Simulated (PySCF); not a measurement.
Geometry (Å), X unknown:
```
atom      x      y      z
  X1   0.13  -0.33  -1.44
  P2   0.16  -0.38   0.93
  C3   0.75  -1.95   1.66
  C4   1.21   0.88   1.73
  C5  -1.47  -0.14   1.74
  H6   0.74  -1.92   2.76
  H7   1.78  -2.15   1.32
  H8   0.12  -2.78   1.31
  H9   2.25   0.75   1.39
 H10   0.88   1.88   1.43
 H11   1.18   0.80   2.83
 H12  -1.88   0.83   1.43
 H13  -2.16  -0.92   1.40
 H14  -1.39  -0.17   2.83
 S15   0.16  -0.38  -3.77
 C16  -0.52   1.24  -4.27
 H17  -1.56   1.39  -3.93
 H18  -0.53   1.27  -5.37
 H19   0.09   2.08  -3.91
```

Total charge 0, multiplicity 1, PBE0-D3(BJ)/def2-SVP geometry.

GIAO shieldings of the other atoms, PBE0, x2c-TZVPall-2c with free s on X and pcSseg-1 elsewhere, two-component X2C with screened spin–orbit coupling, gas phase (PySCF).

```json
{"atoms": "C3/C4/C5", "spin-free (ppm)": "167.7", "with spin–orbit (ppm)": "168.6"}
{"atoms": "C16", "spin-free (ppm)": "169.9", "with spin–orbit (ppm)": "173.0"}
{"atoms": "H6/H7/H8/H9/H10/H11/H12/H13/H14", "spin-free (ppm)": "30.03", "with spin–orbit (ppm)": "30.01"}
{"atoms": "H17/H18/H19", "spin-free (ppm)": "29.23", "with spin–orbit (ppm)": "29.19"}
```

The difference holds spin–orbit coupling.

What is X, and roughly what is its own shielding with spin–orbit coupling?

Answers

X is silver (Ag); σ = 3933 ppm at X1. The compound is Ag(PMe3)(SMe) (SMILES C[S][Ag]<-[P](C)(C)C).

Of two timed runs behind this (inputs of 19 atoms), the shorter took 2.5 min of wall time and the longer 8.9 min, on one thread of Arm Neoverse V1. The hosts were shared, so the times are rough.
